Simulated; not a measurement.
Values are calculated unless marked as measured or tabulated.
Correlation energies from several functionals, in hartree. Species: P [Ne] 3s2 3p3; P4+ [Ne] 3s1; Zn [Ar] 3d10 4s2; Rg [Rn] 5f14 6d10 7s1; Cn [Rn] 5f14 6d10 7s2. Code: a radial shooting solver on a logarithmic mesh with Libxc functionals. Model: non-relativistic Kohn-Sham, r2SCAN, spin-polarised, spherical densities, point nucleus; meta-GGA in the generalised Kohn-Sham scheme. Every spin shell is full or empty, so the densities are truly spherical. Functionals are evaluated on that one density, not self-consistently.

functional         P       P4+       Zn       Rg       Cn
PW92         -1.1132  -0.93646  -2.6541  -12.087  -12.205
VWN5         -1.1190  -0.94127  -2.6665  -12.133  -12.251
PZ           -1.1084  -0.93361  -2.6500  -12.104  -12.223
Chachiyo     -1.0907  -0.92103  -2.6131  -11.968  -12.085
PBE         -0.52617  -0.40765  -1.4030  -7.3524  -7.4228
PBEsol      -0.61698  -0.48320  -1.6093  -8.1644  -8.2435
LYP         -0.56708  -0.46501  -1.4307  -6.1978  -6.2575
PW91        -0.57740  -0.45564  -1.5231  -7.8515  -7.9270
AM05         -1.0077  -0.84571  -2.4430  -11.470  -11.581
OP (B88)    -0.54372  -0.45206  -1.3760  -6.1179  -6.1741
revTPSS     -0.54629  -0.41822  -1.4316  -7.3960  -7.4700
SCAN        -0.52287  -0.40505  -1.4251  -7.3974  -7.4713
B95         -0.60166  -0.49701  -1.6768  -9.1883  -9.2850

Timing: 5 timed runs behind this took 0.18 to 0.58 s of wall time each (median 0.27 s), on one thread (processor not recorded).
